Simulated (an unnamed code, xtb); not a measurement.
## CH3F2Si−: which of two isomers lies lower

We compare I, `[CH2-][SiH](F)F`, a singlet, with II, `C[Si-](F)F`, a singlet. Both are isolated ions in the gas phase, relaxed with PBE0-D3(BJ)/def2-SVPD, each in the lowest conformer that the search found.

Q: Which of the two would you expect CCSD(T)/def2-SVPD + ΔMP2/def2-TZVPPD electronic energies to favour?

A: Structure II; the calculation gives E(II) − E(I) = −5.9 kcal/mol.

The same difference at several levels:

```csv
level,geometry,E(II) − E(I) (kcal/mol),departure from the last row (kcal/mol),"job, with rough time for the two"
GFN2-xTB,GFN2-xTB,+4.8,+10.7,optimisation
HF/STO-3G,GFN2-xTB,−44.7,−38.8,"single point, 0.2 s"
r2SCAN-D4/def2-SVPD,GFN2-xTB,−10.6,−4.7,"single point, 2 s"
PBE0-D3(BJ)/def2-SVPD,PBE0-D3(BJ)/def2-SVPD,−10.9,−5.0,"optimisation, 26 s"
HF/def2-SVPD,PBE0-D3(BJ)/def2-SVPD,−9.5,−3.6,part of the CCSD(T) run
MP2/def2-SVPD,PBE0-D3(BJ)/def2-SVPD,−8.4,−2.5,part of the CCSD(T) run
CCSD(T)/def2-SVPD,PBE0-D3(BJ)/def2-SVPD,−11.1,−5.2,single point
CCSD(T)/def2-SVPD + ΔMP2/def2-TZVPPD,PBE0-D3(BJ)/def2-SVPD,−5.9,,"single point, 21 s"
```

As drawn, II has 1 C–H in place of 1 Si–H.

GFN2-xTB puts the two in the other order. The largest departure from CCSD(T)/def2-SVPD + ΔMP2/def2-TZVPPD is that of HF/STO-3G, 38.8 kcal/mol. The last row adds to CCSD(T) the change of the MP2 difference between the two basis sets, here +5.2 kcal/mol, a large step that makes the value less sure.

With harmonic frequencies from PBE0-D3(BJ)/def2-SVPD (ideal gas, rigid rotor, one conformer each, 298.15 K, 1 atm): on the last row, ΔE + ΔZPE = −3.8 kcal/mol. A mode under 50 cm⁻¹ makes harmonic enthalpies and free energies unreliable, so none is given.

The correlated steps freeze 8 core orbitals. Codes used: unnamed code, xtb 6.7.1; the last row on 2 threads of Intel(R) Xeon(R) Platinum 8488C (Sapphire Rapids) on a shared host.
